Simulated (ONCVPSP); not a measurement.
Scattering properties, ONCV potential for U

| Property | Result |
| --- | --- |
| Element | uranium (U) |
| Generator | ONCVPSP 4.0.1 |
| Type | optimised norm-conserving Vanderbilt (ONCV) |
| Functional | revPBE |
| Relativity | scalar-relativistic |
| Frozen core | [Xe] 4f14 5d10 |
| Valence charge | 14 |
| Reference configuration | 5f2 6s2 6p6 6d2 7s2 |
| Partial waves | 6s+7s: rc 2.50 bohr, ncon 3, nbas 6, qcut 6.2 1/bohr, 2 projectors; 6p: rc 2.30 bohr, ncon 5, nbas 8, qcut 6 1/bohr, 2 projectors, debl 0.9 Ha; 6d: rc 4.00 bohr, ncon 5, nbas 10, qcut 4.1 1/bohr, 1 projector; 5f: rc 1.65 bohr, ncon 5, nbas 8, qcut 10.6 1/bohr, 3 projectors, debl 3 Ha |
| Local potential | polynomial inside 1.65 bohr (lpopt 2, dvloc0 1 Ha) |
| Core correction | none |

In the p channel the program set the typed energies aside and used -0.929, 0.250 Ha.

The phase is arctan(r·R′/R) of the radial function R(r), unwrapped; energies in Ha, scanned from -3 to 5 Ha. A pole is an energy at which the radial function vanishes at the test radius. The pseudo phase is shifted by a multiple of π to meet the all-electron one at the reference energy, and phase errors are pseudo minus all-electron; the curves can meet again beyond the range given. Levels narrower than the energy grid can be missing from the lists of poles.

For each channel, where are the poles, and over which energies does the pseudopotential scatter like the atom?

| channel | radius (bohr) | reference energy (Ha) | poles, all-electron | poles, pseudo | unbroken range about the reference energy with phases within 0.05 rad | phase error 1 Ha above the reference energy (rad) |
| --- | --- | --- | --- | --- | --- | --- |
| s | 2.53 | -0.17 | -1.73, 2.55 | -1.73, 2.52 | below 4.0 | -0.000 |
| p | 2.33 | -0.93 | -0.34 | -0.34, 4.83 | the whole range | -0.000 |
| d | 4.07 | -0.11 | 0.01, 1.42, 3.70 | 0.01, 1.34, 3.04 | below 0.4 | -0.019 |
| f | 1.68 | -0.23 | 0.67 | 0.67 | the whole range | -0.000 |

Phases in the p channel:

```csv
E (Ha),all-electron,pseudo
-2.98,1.289,1.289
-2.54,1.229,1.229
-2.10,1.111,1.111
-1.66,0.752,0.752
-1.22,-0.693,-0.693
-0.78,-1.383,-1.383
-0.34,-1.572,-1.572
0.10,-1.680,-1.680
0.54,-1.782,-1.782
0.98,-1.931,-1.931
1.42,-2.276,-2.279
1.86,-3.337,-3.353
2.30,-4.170,-4.180
2.74,-4.424,-4.431
3.18,-4.535,-4.542
3.62,-4.599,-4.606
4.06,-4.642,-4.651
4.50,-4.675,-4.687
4.94,-4.703,-4.720
```

Timing: the ONCVPSP run behind this took 7.5 s of wall time on one thread (processor not recorded).
